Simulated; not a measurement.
`CC(F)[BH][AlH2]` + H₂ → `[BH2][AlH2]` + `CCF` at 500 K and 1 bar (hydrogenolysis of a B–C bond).

Gas-phase electronic energies from the program, PBE0-D4/def2-TZVP geometries. CBS: MP2 limit from def2 TZ/QZ plus the TZ coupled-cluster correction, frozen cores. This one scheme is used for every species. Each species was taken in one conformer, which may not be the lowest. Close contacts that the SMILES don't draw, and that count in the energies: Al···F 2.07 Å in `CC(F)[BH][AlH2]`.

| species | CCSD(T)/CBS energy (Eh) | H − E (kJ/mol) | S (J/(mol·K)) |
| --- | --- | --- | --- |
| `CC(F)[BH][AlH2]` | -446.86890 | 268.1 | 415.8 |
| H₂ | -1.17544 | 41.0 | 145.5 |
| `[BH2][AlH2]` | -269.14094 | 113.4 | 300.6 |
| `CCF` | -178.90141 | 205.5 | 299.6 |

H − E and S are ideal-gas, rigid-rotor, harmonic terms from PBE0-D4/def2-TZVP, for one conformer and one mirror image of each species. For small species the MP2-based limit differs from directly extrapolated CCSD(T) by up to some mEh (0.8 for H₂); such offsets cancel only in part. 1 Eh = 2625.50 kJ/mol, R = 8.31446 J/(mol·K).

Task: By hand: ΔE, ΔH, ΔS and ΔG.

Result: ΔE = (-269.14094) + (-178.90141) − (-446.86890) − (-1.17544) = 0.00199 Eh = 5.2 kJ/mol. Δ(H − E) = 113.4 + 205.5 − 268.1 − 41.0 = 9.8, so ΔH = 15.0 kJ/mol. ΔS = 300.6 + 299.6 − 415.8 − 145.5 = 38.9 J/(mol·K). ΔG = 15.0 − 500 × (38.9)/1000 = -4.4 kJ/mol.

Task: By hand: the equilibrium constant, and the temperature at which ΔG would vanish if ΔH and ΔS stayed fixed.

Result: log₁₀ K = −ΔG/(RT ln 10) = 0.5. ΔG = 0 at ΔH/ΔS = 386 K.

TΔS isn't small against ΔH here. The sign of ΔG lies within the doubt. A doubt of 5 kJ/mol in ΔE shifts log₁₀ K by 0.5 here. Other conformers and mirror images would add mixing entropy, several J/(mol·K) or more a flexible species. These are equilibria of isolated gas molecules and say nothing of rates. Largest T1 diagnostic: 0.012 (customary marks: 0.02 for closed shells, 0.045 for open ones).

Wall times of runs on species here (2 to 12 atoms): PBE0-D4/def2-TZVP relaxation (4 runs), 0.15 to 31 s each; PBE0-D4/def2-TZVP vibrational analysis (4 runs), 0.15 s to 3.3 min each. They ran on 2 to 4 threads of AMD EPYC 7R13 or Intel Xeon Platinum 8488C (where recorded). Some hosts were shared, and the program was a development build.
